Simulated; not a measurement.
**Nudged elastic band run: CH4AlFLiO, charge +1**

input.yaml

```yaml
crystal:
  periodic: [false, false, false]
  atoms:
    - { symbol: Li, position_ang: [-0.112026, 3.432163, 2.49055] }
    - { symbol: Al, position_ang: [-0.470403, 1.513068, 0.638418] }
    - { symbol: F, position_ang: [-1.554065, 1.292784, -0.71464] }
    - { symbol: O, position_ang: [0.462766, -0.20967, 0.346716] }
    - { symbol: C, position_ang: [0.172005, -1.227301, -0.746207] }
    - { symbol: H, position_ang: [1.200681, -0.500519, 0.929763] }
    - { symbol: H, position_ang: [-0.657385, -0.795372, -1.31565] }
    - { symbol: H, position_ang: [1.074375, -1.333185, -1.363386] }
    - { symbol: H, position_ang: [-0.11596, -2.171979, -0.265554] }
total_charge: 1
basis:
  gaussian: { orbitals: "6-31G" }
hamiltonian:
  xc: revpbe
neb:
  order_check: false
  images: 5
  f_tol: 0.05
  max_iterations: 60
  final_atoms:
    - { symbol: Li, position_ang: [-1.93107701, 3.32738891, 0.50425742] }
    - { symbol: Al, position_ang: [-0.07766943, 1.44775822, 1.00193064] }
    - { symbol: F, position_ang: [1.22426436, 1.21348958, 2.14879938] }
    - { symbol: O, position_ang: [0.42147401, -0.29939101, 0.20959103] }
    - { symbol: C, position_ang: [-0.10836778, -1.11081459, -0.93808566] }
    - { symbol: H, position_ang: [1.18423508, -0.73179855, 0.66736469] }
    - { symbol: H, position_ang: [-0.94259269, -0.53385206, -1.3554845] }
    - { symbol: H, position_ang: [0.68939145, -1.23399404, -1.68355089] }
    - { symbol: H, position_ang: [-0.45966999, -2.07879746, -0.5548121] }
  initial_path:
    images:
      - { positions_ang: [[-0.112026, 3.432163, 2.49055], [-0.470403, 1.513068, 0.638418], [-1.554065, 1.292784, -0.71464], [0.462766, -0.20967, 0.346716], [0.172005, -1.227301, -0.746207], [1.200681, -0.500519, 0.929763], [-0.657385, -0.795372, -1.31565], [1.074375, -1.333185, -1.363386], [-0.11596, -2.171979, -0.265554]] }
      - { positions_ang: [[0.04276247, 3.50822851, 2.08732833], [-0.50354196, 1.45594297, 0.6941812], [-1.75227318, 1.15129283, -0.22558521], [0.34929964, -0.26774609, 0.37150655], [0.25587006, -1.15586037, -0.78294543], [0.91514985, -0.67221197, 0.99264344], [-0.38412023, -0.62867569, -1.42110031], [1.21165099, -1.30415374, -1.21390052], [-0.13480965, -2.08682743, -0.50211806]] }
      - { positions_ang: [[0.19755094, 3.58429401, 1.68410666], [-0.53668091, 1.39881794, 0.7499444], [-1.95048136, 1.00980165, 0.26346959], [0.23583329, -0.32582218, 0.39629709], [0.33973512, -1.08441975, -0.81968385], [0.6296187, -0.84390494, 1.05552389], [-0.11085546, -0.46197938, -1.52655061], [1.34892699, -1.27512248, -1.06441504], [-0.1536593, -2.00167586, -0.73868212]] }
      - { positions_ang: [[0.35233942, 3.66035952, 1.28088499], [-0.56981987, 1.3416929, 0.80570759], [-2.14868954, 0.86831048, 0.75252438], [0.12236693, -0.38389828, 0.42108764], [0.42360018, -1.01297912, -0.85642228], [0.34408756, -1.01559791, 1.11840433], [0.16240931, -0.29528308, -1.63200092], [1.48620298, -1.24609123, -0.91492955], [-0.17250896, -1.91652429, -0.97524618]] }
      - { positions_ang: [[-0.40879939, 3.54936932, 1.02200913], [-0.40576973, 1.37704801, 0.87111528], [-1.02437157, 0.98337018, 1.21794938], [0.22206929, -0.35572919, 0.35058877], [0.24627753, -1.04559095, -0.8836434], [0.62413673, -0.92099813, 0.96805778], [-0.20592469, -0.37480607, -1.53982878], [1.22059914, -1.24205883, -1.17113666], [-0.2682293, -1.97061534, -0.83510149]] }
      - { positions_ang: [[-1.1699382, 3.43837912, 0.76313327], [-0.24171958, 1.41240311, 0.93652296], [0.09994639, 1.09842988, 1.68337438], [0.32177165, -0.3275601, 0.2800899], [0.06895488, -1.07820277, -0.91086453], [0.9041859, -0.82639834, 0.81771123], [-0.57425869, -0.45432906, -1.44765664], [0.95499529, -1.23802644, -1.42734378], [-0.36394965, -2.0247064, -0.6949568]] }
      - { positions_ang: [[-1.93107701, 3.32738891, 0.50425742], [-0.07766943, 1.44775822, 1.00193064], [1.22426436, 1.21348958, 2.14879938], [0.42147401, -0.29939101, 0.20959103], [-0.10836778, -1.11081459, -0.93808566], [1.18423508, -0.73179855, 0.66736469], [-0.94259269, -0.53385206, -1.3554845], [0.68939145, -1.23399404, -1.68355089], [-0.45966999, -2.07879746, -0.5548121]] }
```

Command:

```bash
$ dft run input.yaml --threads 1 --pin off --max-ram 2048MiB --backend cpu --events-out ev --progress --plain --runs-dir out
```

Output, in part (warnings, iteration lines, the closing report on the highest movable image, with atoms numbered from 0):

```
NEB end point (image 0): max|allowed force component| = 6.328e-3 eV/Å (the criterion of neb.relax_end_points is 1.000e-2)
NEB end point (image 6): max|allowed force component| = 6.757e-3 eV/Å (the criterion of neb.relax_end_points is 1.000e-2)
NEB iter   1: max|band force component| = 3.401e2 eV/Å  barrier→ = 88.0712 eV  barrier← = 88.0488 eV  Δτ_max = 0.1970 Å  (219 SCF iters)
NEB iter   2: max|band force component| = 1.840e2 eV/Å  barrier→ = 48.9275 eV  barrier← = 48.9051 eV  Δτ_max = 0.1992 Å  (147 SCF iters)
NEB iter   3: max|band force component| = 8.025e1 eV/Å  barrier→ = 20.7037 eV  barrier← = 20.6813 eV  Δτ_max = 0.1987 Å  (144 SCF iters)
NEB iter   4: max|band force component| = 4.005e1 eV/Å  barrier→ = 10.0085 eV  barrier← = 9.9861 eV  Δτ_max = 0.2000 Å  (139 SCF iters)
NEB iter   5: max|band force component| = 1.906e1 eV/Å  barrier→ = 4.3476 eV  barrier← = 4.3252 eV  Δτ_max = 0.1995 Å  (136 SCF iters)
NEB iter   6: max|band force component| = 1.013e1 eV/Å  barrier→ = 1.7470 eV  barrier← = 1.7246 eV  Δτ_max = 0.1962 Å  (136 SCF iters)
NEB iter   7: max|band force component| = 4.171e0 eV/Å  barrier→ = 0.6386 eV  barrier← = 0.6162 eV  Δτ_max = 0.1994 Å  (134 SCF iters)
NEB iter   8: max|band force component| = 1.684e0 eV/Å  barrier→ = 0.3005 eV  barrier← = 0.2781 eV  Δτ_max = 0.1967 Å  (153 SCF iters)
NEB iter   9: max|band force component| = 2.864e-1 eV/Å  barrier→ = 0.2164 eV  barrier← = 0.1940 eV  CI = image 4  Δτ_max = 0.1994 Å  (139 SCF iters)
NEB iter  10: max|band force component| = 3.589e-1 eV/Å  barrier→ = 0.2296 eV  barrier← = 0.2072 eV  CI = image 4  Δτ_max = 0.0995 Å  (134 SCF iters)
NEB iter  11: max|band force component| = 3.632e-1 eV/Å  barrier→ = 0.2316 eV  barrier← = 0.2092 eV  CI = image 4  Δτ_max = 0.1000 Å  (135 SCF iters)
NEB iter  12: max|band force component| = 3.039e-1 eV/Å  barrier→ = 0.2293 eV  barrier← = 0.2069 eV  CI = image 4  Δτ_max = 0.1990 Å  (138 SCF iters)
NEB iter  13: max|band force component| = 1.790e-1 eV/Å  barrier→ = 0.2254 eV  barrier← = 0.2029 eV  CI = image 4  Δτ_max = 0.1989 Å  (134 SCF iters)
NEB iter  14: max|band force component| = 2.181e-1 eV/Å  barrier→ = 0.2285 eV  barrier← = 0.2061 eV  CI = image 4  Δτ_max = 0.1001 Å  (136 SCF iters)
NEB iter  15: max|band force component| = 2.694e-1 eV/Å  barrier→ = 0.2238 eV  barrier← = 0.2014 eV  CI = image 4  Δτ_max = 0.1000 Å  (133 SCF iters)
NEB iter  16: max|band force component| = 3.017e-1 eV/Å  barrier→ = 0.2162 eV  barrier← = 0.1937 eV  CI = image 4  Δτ_max = 0.1986 Å  (135 SCF iters)
NEB iter  17: max|band force component| = 2.223e0 eV/Å  barrier→ = 0.1935 eV  barrier← = 0.1711 eV  CI = image 2  Δτ_max = 0.1994 Å  (132 SCF iters)
NEB iter  18: max|band force component| = 1.882e0 eV/Å  barrier→ = 0.2023 eV  barrier← = 0.1799 eV  CI = image 2  Δτ_max = 0.1994 Å  (136 SCF iters)
NEB iter  19: max|band force component| = 8.674e-1 eV/Å  barrier→ = 0.2112 eV  barrier← = 0.1887 eV  CI = image 4  Δτ_max = 0.1984 Å  (136 SCF iters)
NEB iter  20: max|band force component| = 1.958e0 eV/Å  barrier→ = 0.2028 eV  barrier← = 0.1804 eV  CI = image 2  Δτ_max = 0.1708 Å  (137 SCF iters)
NEB iter  21: max|band force component| = 1.758e0 eV/Å  barrier→ = 0.2028 eV  barrier← = 0.1804 eV  CI = image 2  Δτ_max = 0.1987 Å  (126 SCF iters)
NEB iter  22: max|band force component| = 9.269e-1 eV/Å  barrier→ = 0.2232 eV  barrier← = 0.2008 eV  CI = image 4  Δτ_max = 0.2000 Å  (126 SCF iters)
NEB iter  23: max|band force component| = 1.998e0 eV/Å  barrier→ = 0.2046 eV  barrier← = 0.1822 eV  CI = image 2  Δτ_max = 0.1984 Å  (137 SCF iters)
NEB iter  24: max|band force component| = 7.945e-1 eV/Å  barrier→ = 0.2028 eV  barrier← = 0.1804 eV  CI = image 2  Δτ_max = 0.1992 Å  (136 SCF iters)
NEB iter  25: max|band force component| = 3.149e-1 eV/Å  barrier→ = 0.2028 eV  barrier← = 0.1804 eV  CI = image 2  Δτ_max = 0.1469 Å  (125 SCF iters)
NEB iter  26: max|band force component| = 1.933e-1 eV/Å  barrier→ = 0.2028 eV  barrier← = 0.1804 eV  CI = image 2  Δτ_max = 0.0658 Å  (117 SCF iters)
NEB iter  27: max|band force component| = 1.156e-1 eV/Å  barrier→ = 0.2028 eV  barrier← = 0.1804 eV  CI = image 2  Δτ_max = 0.0134 Å  (119 SCF iters)
NEB iter  28: max|band force component| = 5.202e-2 eV/Å  barrier→ = 0.2028 eV  barrier← = 0.1804 eV  CI = image 2  Δτ_max = 0.0032 Å  (108 SCF iters)
NEB iter  29: max|band force component| = 1.374e-2 eV/Å  barrier→ = 0.2028 eV  barrier← = 0.1804 eV  CI = image 2  Δτ_max = 0.0000 Å  (235 SCF iters)
Total energy: -12658.63031344 eV, -465.1960836912 hartree
Atom 0 at     0.285110     3.828883     1.260846 Å, force     0.000004     0.000003     0.000001 eV/Å
Atom 1 at    -0.665857     1.355010     0.835138 Å, force    -0.000122     0.000031     0.000103 eV/Å
Atom 2 at    -2.264045     0.654950     0.804528 Å, force     0.000043     0.000024    -0.000004 eV/Å
Atom 3 at     0.335392    -0.368040     0.462600 Å, force     0.000243    -0.000537    -0.000541 eV/Å
Atom 4 at     0.442947    -1.012140    -0.903466 Å, force    -0.000100     0.000362     0.000355 eV/Å
Atom 5 at     0.444187    -1.041759     1.175866 Å, force    -0.000088     0.000234     0.000281 eV/Å
Atom 6 at     0.490446    -0.184222    -1.622368 Å, force     0.000034    -0.000118    -0.000043 eV/Å
Atom 7 at     1.373962    -1.593596    -0.933660 Å, force     0.000052     0.000025    -0.000046 eV/Å
Atom 8 at    -0.442153    -1.639096    -1.079474 Å, force    -0.000067    -0.000024    -0.000106 eV/Å
Dipole moment:     1.305504     1.501582     0.319224 e Å
```

The forces met the threshold. A vibrational analysis at the climbing image gives one clearly imaginary mode, 86i cm⁻¹: a first-order saddle point. Limits of this set-up: no polarisation functions, the dipole of an ion depends on the origin.

Final band (atoms are numbered from 1 in the order of the input):

```json
{"image": "0", "path coordinate (Å)": "0.00", "energy (eV)": "0.000", "dihedral F3–Al2–O4–C5 (°)": "0"}
{"image": "1", "path coordinate (Å)": "1.62", "energy (eV)": "0.089", "dihedral F3–Al2–O4–C5 (°)": "26"}
{"image": "2", "path coordinate (Å)": "3.25", "energy (eV)": "0.203", "dihedral F3–Al2–O4–C5 (°)": "77"}
{"image": "3", "path coordinate (Å)": "3.89", "energy (eV)": "0.180", "dihedral F3–Al2–O4–C5 (°)": "101"}
{"image": "4", "path coordinate (Å)": "4.54", "energy (eV)": "0.118", "dihedral F3–Al2–O4–C5 (°)": "127"}
{"image": "5", "path coordinate (Å)": "5.18", "energy (eV)": "0.049", "dihedral F3–Al2–O4–C5 (°)": "156"}
{"image": "6", "path coordinate (Å)": "5.82", "energy (eV)": "0.022", "dihedral F3–Al2–O4–C5 (°)": "-180"}
```

Run time: 2.4 min on 1 thread of AMD EPYC 9R45 96-Core Processor (Zen 5), with other jobs on the host, peak memory 0.13 GiB.
